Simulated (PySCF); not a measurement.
## Deuteron quadrupole couplings in `BNC(C)C`

Compound: C3H10BN.
Z-matrix (Å and degrees, PBE0-D3(BJ)/def2-SVP geometry), rows numbered from 1:
```
B 
N   1  1.3872
C   2  1.4525  1  127.70
C   3  1.5245  2  110.88  1   117.22
C   3  1.5240  2  110.94  1  -117.93
H   1  1.2115  2  119.02  3     0.06
H   1  1.2100  2  119.01  3  -179.96
H   2  1.0162  1  119.15  3   179.96
H   3  1.1021  2  105.91  1    -0.31
H   4  1.1005  3  111.09  2  -178.36
H   4  1.1031  3  110.80  2    62.07
H   4  1.0997  3  110.81  2   -57.73
H   5  1.1031  3  110.82  2   -62.51
H   5  1.1005  3  111.06  2   178.01
H   5  1.0998  3  110.87  2    57.39
```

Level: PBE0/pcSseg-1 (PySCF, non-relativistic); Q(2H) = 0.00286 b; rigid geometry, the same for H and D, with no vibrational averaging.

Question: Rank these positions by the coupling χzz of a deuteron there, largest first.
A. H9 (methine hydrogen)
B. H8 (N–H hydrogen)
C. H12 (methyl hydrogen)
D. H6 (B–H hydrogen)

Answer: B (262 kHz), C (197 kHz), A (186 kHz), D (134 kHz).

Q: Tabulate Vzz, the asymmetry η and χzz = 234.96 MHz × Q × Vzz for every hydrogen position.

A: 
```
atom  bonded to  bond length (Å)  Vzz (au)     η  χzz (kHz)
  H6         B1            1.211    0.1999  0.03        134
  H7         B1            1.210    0.2014  0.03        135
  H8         N2            1.016    0.3906  0.15        262
  H9         C3            1.102    0.2763  0.04        186
 H10         C4            1.101    0.2921  0.03        196
 H11         C4            1.103    0.2879  0.03        193
 H12         C4            1.100    0.2925  0.02        197
 H13         C5            1.103    0.2879  0.03        193
 H14         C5            1.101    0.2921  0.03        196
 H15         C5            1.100    0.2925  0.02        197
```

Q: Average by the element that carries the hydrogen.

A: on B: 135 kHz over 2 positions, mean bond length 1.211 Å; on N: 262 kHz over 1 position, mean bond length 1.016 Å; on C: 194 kHz over 7 positions, mean bond length 1.101 Å.

Q: A static deuteron (I = 1) shows a doublet split by (3/2)χ, (3/4)χ(1 + η) and (3/4)χ(1 − η) with the field along z, y and x of the gradient. What are these for H8?

A: With |χ| = 262.5 kHz and η = 0.146: 394, 226 and 168 kHz, to first order and without motion.

The structure is a single PBE0-D3(BJ)/def2-SVP conformer in the gas phase; no vibrational or solvent corrections. The basis is small and wasn't made for field gradients, so the couplings can be 20 % off.

Timing: the PBE0/pcSseg-1 NMR shielding run behind this (15 atoms in its input) needed 16 s of wall time on one thread of Arm Neoverse V2, with a peak memory of 0.68 GiB. The host was shared with other jobs, which can slow a run.
